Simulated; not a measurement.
`[CH3][Al]([Cl])[I]` + CH₃OH → `[CH3][Al]([I])[CH2]O` + HCl  (formal exchange of groups at the Al–Cl bond)

Calculated with an electronic-structure code (gas phase, PBE0-D4/def2-TZVP geometries, no zero-point term in ΔE). CCSD(T)/CBS adds triple-zeta CCSD(T) − MP2 to the extrapolated MP2 energy (def2 sets, frozen cores). This one scheme is used for every species. Functionals use def2-TZVPP. B3LYP here is the variant with VWN-RPA as its local correlation; programs differ in this. def2 core potentials past Kr. For I outer-core shells are correlated without core-valence functions, which leaves a few kJ/mol of doubt a bond. Each species was taken in one conformer, which may not be the lowest.

```json
{"level": "PBE-D4", "ΔE (kcal/mol)": "42.1"}
{"level": "B3LYP", "ΔE (kcal/mol)": "44.9"}
{"level": "HF/def2-QZVPP", "ΔE (kcal/mol)": "50.0"}
{"level": "CCSD/CBS(def2)", "ΔE (kcal/mol)": "45.6"}
```

Q: What does CCSD(T)/CBS give? (Estimate.)

A: The calculation gave: +45.0 kcal/mol. The listed levels differ from it by -2.9, -0.1, 5.0, 0.6 kcal/mol.

Largest T1 diagnostic among the species: 0.009.

In def2-TZVPP, CCSD(T) changes the Hartree–Fock value by −5.5 kcal/mol (the triples alone add −0.6 kcal/mol) and MP2 changes it by −4.1 kcal/mol. From PBE to PBE0 (25 % exact exchange), in def2-TZVPP and without D4, ΔE moves by +2.0 kcal/mol.

CCSD(T)/CBS has its own doubt, a few kJ/mol and more with outer-core shells, so smaller differences from it don't rank the levels.

Wall-clock times of runs on species here (2 to 11 atoms): PBE-D4/def2-TZVPP single point (4 runs), 0.25 to 3.1 s each; CCSD(T)/def2-TZVPP single point (4 runs), 0.25 s to 3.5 min each. They ran on 2 to 4 threads of Intel Xeon Platinum 8259CL (where recorded). Some hosts were shared with other jobs. The program was a development build.
